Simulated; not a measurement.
Start from `OC(O)F` and change one atom or group to get `OC(F)[SiH2][SiH3]`.

PBE0-D4/def2-TZVP geometries, multiplicity 1. Each molecule was computed in one conformer, which needn't be the lowest.

```json
{"property": "HOMO–LUMO gap (ωB97M-V/def2-TZVPP) / eV", "`OC(O)F`": "13.88"}
{"property": "HOMO–LUMO gap (PBE0/def2-TZVPP) / eV", "`OC(O)F`": "9.99"}
{"property": "size of the dipole moment (PBE/def2-TZVPP) / D", "`OC(O)F`": "2.05"}
{"property": "LUMO energy (B3LYP/def2-TZVPP) / eV", "`OC(O)F`": "0.50"}
{"property": "LUMO energy (PBE/def2-TZVPP) / eV", "`OC(O)F`": "0.05"}
{"property": "size of the dipole moment (ωB97M-V/def2-TZVPP) / D", "`OC(O)F`": "2.13"}
```

What does the change do to each property? (Estimate.)

The calculation gave: 
```csv
property,`OC(F)[SiH2][SiH3]`,shift
HOMO–LUMO gap (ωB97M-V/def2-TZVPP) / eV,12.10,-1.78
HOMO–LUMO gap (PBE0/def2-TZVPP) / eV,8.28,-1.71
size of the dipole moment (PBE/def2-TZVPP) / D,1.64,-0.41
LUMO energy (B3LYP/def2-TZVPP) / eV,-0.16,-0.66
LUMO energy (PBE/def2-TZVPP) / eV,-0.81,-0.86
size of the dipole moment (ωB97M-V/def2-TZVPP) / D,1.68,-0.45
```

With PBE0 the HOMO rises by 0.80 eV and the LUMO falls by 0.91 eV, so the gap narrows by about 1.71 eV. PBE moves the HOMO by 0.32 eV and ωB97M-V by 1.19 eV. Dipoles are sizes alone; their direction can turn.

B3LYP here is the variant with VWN-RPA as its local correlation; programs differ in this.

Positive LUMOs are unbound, so they and the gaps depend on the basis.

Wall times of runs on species here (7 to 12 atoms): PBE0-D4/def2-TZVPP single point (2 runs), 2.1 to 3.5 s each on 2 to 4 threads; B97M-V/def2-TZVPP single point, 7 s on 2 threads; PBE0-D4/def2-TZVP relaxation (2 runs), 15 to 49 s each on 2 to 4 threads; PBE0-D4/def2-TZVP vibrational analysis, 60 s on 2 threads. The processor was Arm Neoverse V1. The hosts were shared, so the times are rough. The program was a development build.
